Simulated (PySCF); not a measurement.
Structure problem from calculated spectra and properties.

Elements present: B, C and H. Monoisotopic mass: 64.0484 u.

| Item | Value |
| --- | --- |
| 1H NMR | chemical shifts (computed TMS as zero) by class: 7.45 (1 H), 7.21 (1 H), 6.77 (1 H), 6.15 (1 H), 4.45 (1 H) ppm [GIAO PBE/pcSseg-2] |
| Polarisability | 63.8 au [B3LYP/def2-SVPD] |
| Triplet | lowest triplet excitation (Tamm–Dancoff): 3.31 eV [TDA B3LYP/def2-SVPD] |
| Couplings | largest of the computed one-bond spin–spin couplings (means over like bonds): 13C–1H +263.1, 13C–1H +170.1, 13C–1H +163.9, 13C–13C +159.0, 13C–1H +153.3, 11B–1H +139.0, 13C–11B +95.9, 13C–11B +69.9 Hz [B3LYP/pcJ-1, spin–dipole term left out for some pairs] |
| Valence photoelectron | vertical ionisation energy: 10.03 eV [ΔSCF B3LYP/def2-SVPD] |
| NMR, other nuclei | isotropic shieldings of nuclei other than C and H, by class: 37 (1 B) ppm [GIAO PBE/pcSseg-2] |
| 13C NMR | chemical shifts (computed TMS as zero) by class: 160.0 (1 C), 155.7 (1 C), 127.9 (1 C), 104.2 (1 C) ppm [GIAO PBE/pcSseg-2] |
| UV, strongest line | among the 10 lowest singlet transitions: S2 at 4.78 eV (260 nm, f = 0.168) [TDDFT B3LYP/def2-SVPD] |
| UV, first state | lowest singlet excitation: 3.83 eV (324 nm, f = 0.000) [TDDFT B3LYP/def2-SVPD] |
| Rotational structure | rotational constants A, B, C: 12.794, 3.196, 2.557 GHz [PBE0-D3(BJ)/def2-SVP] |

Gas-phase values; electronic properties from PySCF, density fitting. Levels stand in brackets. Isolated species at its PBE0-D3(BJ)/def2-SVP geometry (one conformer only). Each NMR value is the plain mean over a class of atoms that symmetry, rotation or inversion makes alike.

**Question.** Which formula fits the mass and the elements?

**Answer.** C4H5B (calculated 64.0484). No other formula that holds each of these elements comes within 0.0003 u with a fitting electron parity and a possible valence count.

**Question.** Give a SMILES that accounts for the data.

**Answer.** Numbering: `[CH:1]#[C:2][BH:3][CH:4]=[CH2:5]`. 4 carbons fall into 4 classes; from least to most shielded: terminal =CH2 carbon [C5] (160.0 ppm), alkene CH carbon [C4] (155.7 ppm), terminal alkyne carbon [C1] (127.9 ppm), alkyne carbon [C2] (104.2 ppm). Hydrogen classes from least to most shielded: 1 H on an alkene CH carbon, C4 (7.45 ppm), 1 H on a terminal =CH2 carbon, C5 (7.21 ppm), 1 H on a terminal =CH2 carbon, C5 (6.77 ppm), 1 H on a three-coordinate boron, B3 (6.15 ppm), 1 H on a terminal alkyne carbon, C1 (4.45 ppm). The other shieldings belong to: 37 ppm, three-coordinate boron [B3]. The couplings run between: +263.1 Hz, terminal alkyne carbon [C1] and its hydrogen; +170.1 Hz, terminal =CH2 carbon [C5] and its hydrogen; +163.9 Hz, terminal =CH2 carbon [C5] and its hydrogen; +159.0 Hz, terminal alkyne carbon [C1] and alkyne carbon [C2]; +153.3 Hz, alkene CH carbon [C4] and its hydrogen; +139.0 Hz, three-coordinate boron [B3] and its hydrogen; +95.9 Hz, alkyne carbon [C2] and three-coordinate boron [B3]; +69.9 Hz, alkene CH carbon [C4] and three-coordinate boron [B3]. S1 is mainly HOMO→LUMO (weight 0.98); the largest Löwdin shares of the orbital it empties are 0.40 on the terminal alkyne carbon, 0.35 on the alkyne carbon, 0.09 on the three-coordinate boron and 0.06 on the B–H hydrogen, of the orbital it fills 0.30 on the three-coordinate boron, 0.21 on the terminal =CH2 carbon, 0.14 on the alkene CH carbon and 0.12 on the alkyne carbon. The optimised geometry has point group Cs and is an asymmetric top. Structure: `C#CBC=C`. Computed isomers that give other values at the same levels: `BC(=C)C#C` (rotational constant A: 10.233 GHz; this holds for the one conformer computed); `BC#CC=C` (lowest singlet excitation: 3.32 eV (374 nm, f = 0.000)); `B1C=CC=C1` (rotational constant A: 9.171 GHz; this holds for the one conformer computed). The assignments are read from this structure; whether some other isomer fits the data as well wasn't checked.

Shape of the structure used: `[CH:1]#[C:2][BH:3][CH:4]=[CH2:5]`: C2–B3–C4–C5 -1°.

Wall-clock times with 10 atoms in the input: PBE0-D3(BJ)/def2-SVP geometry optimisation (3 runs), 7.9 to 19 s each; B3LYP/pcJ-1 indirect spin-spin coupling, 20 s; PBE/pcSseg-2 NMR shielding, 47 s; TDDFT B3LYP/def2-SVPD (2 runs), 60 s to 1.7 min each. They ran on one thread of Intel Xeon 6975P-C (where recorded). Each time covers all that its run computed. Some hosts were shared, so the times are rough.
